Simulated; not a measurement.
Relative stability

Two relaxed structures of C2H5BO, closed shell (PBE0-D4/def2-TZVP; forces vanish, vibrations not checked).

A:

```tsv
atom	x (Å)	y (Å)	z (Å)
C1	1.0247	1.1427	-0.1913
C2	-0.1218	0.4627	-0.2348
B3	-0.2235	-0.9692	0.3493
O4	-1.3652	-1.6995	0.3324
H5	1.9125	0.7038	0.2557
H6	1.1313	2.1474	-0.5901
H7	-0.9839	0.9496	-0.6948
H8	0.7318	-1.4940	0.8504
H9	-2.1059	-1.2435	-0.0769
```

B:

C1  (1.062, 1.130, -0.175)
C2  (-0.252, -0.891, 0.308)
B3  (-0.244, 0.491, -0.281)
O4  (-1.274, -1.709, 0.362)
H5  (1.909, 0.625, 0.287)
H6  (1.305, 2.128, -0.532)
H7  (-1.250, 0.942, -0.767)
H8  (0.624, -1.356, 0.762)
H9  (-2.037, -1.273, -0.047)
(Å)

Program: an electronic-structure code. Basis: def2-TZVPP. Cores are frozen in the correlated methods. B3LYP uses VWN-RPA correlation.

Q: Which structure is lower at CCSD(T), and by how much? (An estimate is asked for; the value comes from the calculation.)

A: By the calculation: A, by 2.677 eV (electronic energy, against the other). By their contacts, A is C₂H₅BO ([CH2][CH][BH][OH]) and B is C₂H₅BO ([CH2][BH][CH][OH]).

All methods give the same order:

```
   method  E(B) − E(A) (eV)
   PBE-D4             2.307
r2SCAN-D4             2.466
  PBE0-D4             2.561
 B3LYP-D4             2.566
  wB97M-V             2.748
       HF             3.173
      MP2             2.780
     CCSD             2.840
  CCSD(T)             2.677
```

The T1 diagnostic stays at or below 0.020. The restricted Hartree–Fock reference is unstable towards an unrestricted one at one or more of these structures. A large double-excitation amplitude points to some diradical character; no triplet was computed.

Labels in which every atom is bracketed show which atoms are joined, not bond orders.

For scale, one of the runs: CCSD(T)/def2-TZVPP, 194 basis functions, launched by `dft run in.yaml --threads 2 --pin off --events-out ev --progress --plain --max-ram 4352MiB`. The run took 58 s on 2 CPU threads of an Arm Neoverse V1 (shared host), with 2.3 GiB of host memory at its peak.
